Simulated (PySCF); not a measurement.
Geometry (Å), X unknown:
```tsv
atom	x	y	z
X1	0.49	-0.01	0.41
O2	0.55	0.05	2.08
O3	2.08	-0.08	-0.13
O4	-0.34	1.50	-0.26
C5	-0.26	2.90	-0.21
H6	-0.33	3.26	0.83
H7	-1.10	3.32	-0.79
H8	0.68	3.25	-0.66
O9	-0.43	-1.51	-0.15
C10	-0.34	-2.90	-0.25
H11	0.61	-3.20	-0.73
H12	-1.18	-3.27	-0.86
H13	-0.39	-3.36	0.75
```

Total charge 0, multiplicity 1, PBE0-D3(BJ)/def2-SVP geometry.

GIAO shieldings of the other atoms, PBE0, x2c-TZVPall-2c with free s on X and pcSseg-1 elsewhere, two-component X2C with screened spin–orbit coupling, gas phase (PySCF).

| atoms | spin-free (ppm) | with spin–orbit (ppm) |
| --- | --- | --- |
| O2/O3 | -632.4 | -632.1 |
| O4/O9 | 82.3 | 81.9 |
| C5/C10 | 115.3 | 115.8 |
| H6/H7/H8/H11/H12/H13 | 26.85 | 26.79 |

The difference holds spin–orbit coupling.

What is X, and roughly what is its own shielding with spin–orbit coupling?

Results:

X is molybdenum (Mo); σ = -103 ppm at X1. The compound is MoO2(OMe)2, C2H6MoO4.

Timing: of two timed runs behind this (inputs of 13 atoms), the shorter took 78 s of wall time and the longer 4.7 min, on one thread of Arm Neoverse V1. The hosts were shared with other jobs.
